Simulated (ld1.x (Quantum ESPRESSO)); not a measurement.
# Scattering properties, RRKJ potential for plutonium

plutonium, norm-conserving RRKJ (Kleinman–Bylander form), made with ld1.x (Quantum ESPRESSO) 7.5 (LDA (PZ), fully relativistic). Core [Xe] 4f14 5d10, reference 5f6 6s2 6p6 6d0 7s1.5 7p0 (charge +0.5). Waves: 6s (bound): rc 1.45 bohr; 6p (bound): rc 2.65 bohr; 5f (bound): rc 1.05 bohr; 6d (bound, empty): rc 3.00 bohr. Local part: the d channel. Core correction: a·sin(br)/r model core inside 0.60 bohr. rho0 = 0.02.

Open shells are filled in proportion to 2j + 1 (rel_dist='average').

Occupied shells without a wave of their own: 7s. They enter only through the test configuration that unscreens the potential, and ld1.x also counts them in the model core charge.

The phase is arctan(r·u′/u) with u = r·R(r), unwrapped; energies in Ry, scanned from -6 to 5 Ry. A pole is an energy at which the radial function vanishes at the test radius. The pseudo phase is shifted by a multiple of π to meet the all-electron one at the reference energy, and phase errors are pseudo minus all-electron; the curves can meet again beyond the range given. Levels narrower than the energy grid can be missing from the lists of poles.

| channel | radius (bohr) | reference energy (Ry) | poles, all-electron | poles, pseudo | unbroken range about the reference energy with phases within 0.05 rad | phase error 1 Ry above the reference energy (rad) |
| --- | --- | --- | --- | --- | --- | --- |
| s | 3.24 | -3.82 | -3.80, 1.52 | -3.80, 0.19, 2.76 | below -1.1 | -0.001 |
| p1/2 | 3.24 | -2.44 | -2.37, 2.48 | -2.37, 2.29 | below -0.1 | -0.002 |
| p3/2 | 3.24 | -1.70 | -1.53, 3.32 | -1.53, 2.68 | below 0.0 | -0.008 |
| d3/2 | 3.24 | -0.33 | 0.41 | 0.47, 4.99 | not even at the reference energy | +0.018 |
| d5/2 | 3.24 | -0.29 | 0.53 | 0.47, 4.99 | not even at the reference energy | -0.018 |
| f5/2 | 3.24 | -0.41 | -0.34, 3.14 | -0.34, 3.55 | below 0.8 | +0.022 |
| f7/2 | 3.24 | -0.34 | -0.26, 3.20 | -0.26, 3.60 | below 0.9 | +0.025 |

The potential misses its own reference levels by up to 1.1 eV, so it is not fit for use. ld1.x takes every shell without a wave as core, so the model core holds the 7s electrons as well and exchange and correlation see them twice. This cancels in the reference configuration, but the file is broken for other ones, and its errors say nothing about a proper core correction.

Phases in the p1/2 channel:

```json
{"E (Ry)": "-6.00", "all-electron": "1.434", "pseudo": "1.434"}
{"E (Ry)": "-5.74", "all-electron": "1.430", "pseudo": "1.430"}
{"E (Ry)": "-5.48", "all-electron": "1.426", "pseudo": "1.426"}
{"E (Ry)": "-5.22", "all-electron": "1.422", "pseudo": "1.422"}
{"E (Ry)": "-4.96", "all-electron": "1.417", "pseudo": "1.417"}
{"E (Ry)": "-4.70", "all-electron": "1.411", "pseudo": "1.411"}
{"E (Ry)": "-4.44", "all-electron": "1.405", "pseudo": "1.405"}
{"E (Ry)": "-4.18", "all-electron": "1.397", "pseudo": "1.397"}
{"E (Ry)": "-3.92", "all-electron": "1.389", "pseudo": "1.389"}
{"E (Ry)": "-3.66", "all-electron": "1.378", "pseudo": "1.378"}
{"E (Ry)": "-3.40", "all-electron": "1.364", "pseudo": "1.364"}
{"E (Ry)": "-3.14", "all-electron": "1.344", "pseudo": "1.343"}
{"E (Ry)": "-2.88", "all-electron": "1.305", "pseudo": "1.305"}
{"E (Ry)": "-2.62", "all-electron": "1.148", "pseudo": "1.147"}
{"E (Ry)": "-2.36", "all-electron": "-1.583", "pseudo": "-1.583"}
{"E (Ry)": "-2.10", "all-electron": "-1.732", "pseudo": "-1.732"}
{"E (Ry)": "-1.84", "all-electron": "-1.778", "pseudo": "-1.779"}
{"E (Ry)": "-1.58", "all-electron": "-1.813", "pseudo": "-1.815"}
{"E (Ry)": "-1.32", "all-electron": "-1.850", "pseudo": "-1.853"}
{"E (Ry)": "-1.06", "all-electron": "-1.895", "pseudo": "-1.899"}
{"E (Ry)": "-0.80", "all-electron": "-1.957", "pseudo": "-1.963"}
{"E (Ry)": "-0.54", "all-electron": "-2.050", "pseudo": "-2.062"}
{"E (Ry)": "-0.28", "all-electron": "-2.209", "pseudo": "-2.236"}
{"E (Ry)": "-0.02", "all-electron": "-2.527", "pseudo": "-2.597"}
{"E (Ry)": "0.24", "all-electron": "-3.169", "pseudo": "-3.307"}
{"E (Ry)": "0.50", "all-electron": "-3.869", "pseudo": "-3.970"}
{"E (Ry)": "0.76", "all-electron": "-4.237", "pseudo": "-4.293"}
{"E (Ry)": "1.02", "all-electron": "-4.417", "pseudo": "-4.453"}
{"E (Ry)": "1.28", "all-electron": "-4.519", "pseudo": "-4.545"}
{"E (Ry)": "1.54", "all-electron": "-4.585", "pseudo": "-4.607"}
{"E (Ry)": "1.80", "all-electron": "-4.631", "pseudo": "-4.651"}
{"E (Ry)": "2.06", "all-electron": "-4.667", "pseudo": "-4.686"}
{"E (Ry)": "2.32", "all-electron": "-4.697", "pseudo": "-4.716"}
{"E (Ry)": "2.58", "all-electron": "-4.722", "pseudo": "-4.742"}
{"E (Ry)": "2.84", "all-electron": "-4.745", "pseudo": "-4.768"}
{"E (Ry)": "3.10", "all-electron": "-4.768", "pseudo": "-4.794"}
{"E (Ry)": "3.36", "all-electron": "-4.790", "pseudo": "-4.822"}
{"E (Ry)": "3.62", "all-electron": "-4.814", "pseudo": "-4.854"}
{"E (Ry)": "3.88", "all-electron": "-4.842", "pseudo": "-4.896"}
{"E (Ry)": "4.14", "all-electron": "-4.874", "pseudo": "-4.953"}
{"E (Ry)": "4.40", "all-electron": "-4.917", "pseudo": "-5.043"}
{"E (Ry)": "4.66", "all-electron": "-4.976", "pseudo": "-5.211"}
{"E (Ry)": "4.92", "all-electron": "-5.069", "pseudo": "-5.617"}
```

Timing: the calculation behind this took 8.8 s of wall time on one thread (processor not recorded).
